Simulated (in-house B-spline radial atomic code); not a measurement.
A calculation on La IV (La3+): its settings, and results tabulated from the run. Method: scalar-relativistic (X2C) TPSS, spin-polarised, spherical fractional occupations, Fermi nucleus of rms radius 4.855 fm. Calculated with an all-electron radial atomic-structure program (B-spline basis).

Command:
```bash
python run_scf.py task.json out
```
Settings (nuclear radius in fm, mass in u):
```
Z                57
configuration    [Kr] 4d10 5s2 5p6
hamiltonian      x2c
method           tpss,tpss
spin_polarised   True
nucleus          fermi
rms_radius       4.855
atomic_mass      138.90636
speed_of_light   137.035999084
```

Output (hartree, bohr):
```
 radial grid: 73 intervals, B-splines of order 8, outer radius 39.1892 bohr

 iter        energy (Eh)    residual
    1       -8490.857034    8.72e-02
    2       -8490.861051    1.94e-03
    3       -8490.861113    4.84e-04
    4       -8490.861114    1.74e-04
    5       -8490.861114    2.74e-05
    6       -8490.861114    1.00e-05
    7       -8490.861114    1.31e-06
    8       -8490.861114    6.74e-08

 total energy                     -8490.86111
 kinetic                            9088.7649
 electron-nucleus                 -20615.7437
 Hartree                            3240.9323
 exchange-correlation               -204.8147

 orbital      occ     eigenvalue          <r>       <r^2>       <1/r>       r_max
 1s up      1.000     -1423.0121    0.0244111 0.000819128     65.6339      0.0153
 1s down    1.000     -1423.0121    0.0244111 0.000819128     65.6339      0.0153
 2s up      1.000      -227.2716     0.106821   0.0135259     15.0197     0.09077
 2s down    1.000      -227.2716     0.106821   0.0135259     15.0197     0.09077
 2p up      3.000      -203.9263    0.0938831   0.0107747     13.6416     0.07273
 2p down    3.000      -203.9263    0.0938831   0.0107747     13.6416     0.07273
 3s up      1.000       -49.3805     0.284612   0.0926977     5.34439      0.2603
 3s down    1.000       -49.3805     0.284612   0.0926977     5.34439      0.2603
 3p up      3.000       -41.8827     0.282671   0.0927229     4.93777      0.2546
 3p down    3.000       -41.8827     0.282671   0.0927229     4.93777      0.2546
 3d up      5.000       -31.0152     0.260049   0.0797783      4.6466      0.2102
 3d down    5.000       -31.0152     0.260049   0.0797783      4.6466      0.2102
 4s up      1.000       -10.6860     0.654415    0.483066     2.18648      0.6087
 4s down    1.000       -10.6860     0.654415    0.483066     2.18648      0.6087
 4p up      3.000        -8.2413     0.692734    0.545438     1.99099      0.6351
 4p down    3.000        -8.2413     0.692734    0.545438     1.99099      0.6351
 4d up      5.000        -4.6762     0.767433    0.683075     1.72538       0.671
 4d down    5.000        -4.6762     0.767433    0.683075     1.72538       0.671
 5s up      1.000        -2.2730      1.54567     2.67341    0.860442       1.408
 5s down    1.000        -2.2730      1.54567     2.67341    0.860442       1.408
 5p up      3.000        -1.6506      1.75589     3.46577    0.742994       1.573
 5p down    3.000        -1.6506      1.75589     3.46577    0.742994       1.573
```


One-electron X2C: radii and densities carry no picture-change correction, so inner-shell <1/r> comes out high (for 1s by about 2 % at Z = 33, 5 % at 54, 10 % at 75, 30 % at 118) and <r> low.

Time and hardware: the run behind this took 0.3 s of wall time on one thread (processor not recorded).
